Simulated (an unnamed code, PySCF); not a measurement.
Gas-phase reaction 2 R1 + R2 → 2 P1, each structure at its B3LYP-D3(BJ)/def2-TZVP stationary point, reached from a drawn start (curvature not checked).
R1, MoO (SMILES [O]=[Mo]) (charge 0, multiplicity 5):
```
atom    x (Å)    y (Å)    z (Å)
----  -------  -------  -------
Mo    -0.0092  -0.0185  -0.8486
O      0.0092   0.0185   0.8486
```
P1, MoO2 (SMILES [O]=[Mo]=[O]) (charge 0, multiplicity 3):
```xyz
3

Mo     0.0039     0.0053    -0.6116
O      1.4252    -0.0062     0.3150
O     -1.4291     0.0009     0.2966
```
R2, O2 (SMILES O=O) (charge 0, multiplicity 3):
```xyz
2

O      0.000     0.000     0.602
O      0.000     0.000    -0.602
```

| level | reaction energy (kcal/mol) | cost |
|---|---|---|
| HF/def2-QZVPP | -54.24 | - |
| SVWN5/def2-TZVPP | -217.75 | ×0.6 |
| PBE/def2-TZVPP | -193.84 | ×1 |
| PBE-D3(BJ)/def2-TZVPP | -194.77 | ×1 |
| PBE-D4/def2-TZVPP | -194.60 | ×1 |
| BLYP-D3(BJ)/def2-TZVPP | -199.93 | ×1 |
| BLYP-D4/def2-TZVPP | -199.34 | ×1 |
| revPBE/def2-TZVPP | -186.31 | ×1 |
| revPBE-D4/def2-TZVPP | -188.22 | ×1 |
| r2SCAN-D4/def2-TZVPP | -180.65 | ×1 |
| PBE0/def2-TZVPP | -166.87 | ×0.4 |
| BHLYP/def2-TZVPP | -148.72 | ×0.8 |
| CAM-B3LYP-D3(BJ)/def2-TZVPP | -174.90 | ×0.8 |
| CAM-B3LYP-D4/def2-TZVPP | -174.70 | ×0.8 |
| MP2/def2-QZVPP | -104.03 | - |
| SCS-MP2/def2-SVP | -94.91 | - |
| SCS-MP2/def2-TZVPP | -113.29 | - |
| SCS-MP2/def2-QZVPP | -118.96 | - |
| CCSD(T)/def2-QZVPP | -148.98 | ×10 |

P less R. No zero-point or thermal terms; open shells are unrestricted; no spin–orbit coupling. The spin states of the d-block species are the ones drawn and need not be the lowest.

Cores are frozen in the correlated methods.

Doubts at one or more of the structures used: a spin-contaminated determinant (HF/def2-QZVPP, MP2/def2-QZVPP, SCS-MP2/def2-SVP, SCS-MP2/def2-TZVPP, SCS-MP2/def2-QZVPP, CCSD(T)/def2-QZVPP); T1 above 0.05 (CCSD(T)/def2-QZVPP); a doubt about the state reached (CCSD(T)/def2-QZVPP).

Codes used: unnamed code; PySCF for the D3/D4 terms. All values are computed, each at the level named. Elements past Kr take the def2 small-core potentials, without spin–orbit coupling.

Costs are rough ratios of core time to PBE/def2-TZVPP (about 26 s over the structures, on one shared machine); a dash marks a level with no comparable run of its own.
